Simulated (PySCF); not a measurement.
Inner-shell spinors of the heavy atoms in `[H][Pt]([H])(<-[C-]#[N+]C)<-[C-]#[N+]C`, C4H8N2Pt

Bonds: Pt1-C3 1.930 Å, Pt1-C10 1.930 Å, C3-N4 1.168 Å, N4-C5 1.402 Å, C10-N11 1.168 Å, N11-C12 1.402 Å. Pt1 carries H2, H9; C5 carries H6, H7, H8; C12 carries H13, H14, H15.

Level of theory for the core levels: PBE0/pcSseg-1 (x2c-TZVPall-2c with s functions decontracted on Pt), no solvent, finite nuclei, structure from PBE0-D3(BJ)/def2-SVP (PySCF 2.14.0).

Spinor energies are not binding energies: they lack relaxation and carry the functional's self-interaction error, while the splittings of deep shells compare well with spectra.

**Question.** List the spinor energies −ε of Pt1 between 25 eV and 9 keV with their spin–orbit splittings (two-component X2C with spin–orbit coupling (screened-nuclear two-electron part)).

**Answer.** 
```tsv
shell	−ε (eV)	splitting (eV)
3s	3255.9	
3p1/2	2996.4	380.92
3p3/2	2615.5	
3d3/2	2185.2	81.83
3d5/2	2103.3	
4s	708.5	
4p1/2	598.1	91.06
4p3/2	507.0	
4d3/2	326.2	17.15
4d5/2	309.1	
4f5/2	76.46	3.40
4f7/2	73.06	
5s	106.43	
5p1/2	70.62	15.13
5p3/2	55.49
```

The PySCF run behind this (15 atoms in its input) needed 10 min of wall time on one thread of Arm Neoverse V1, with a peak memory of 1.8 GiB. The host was shared, so the time is rough.
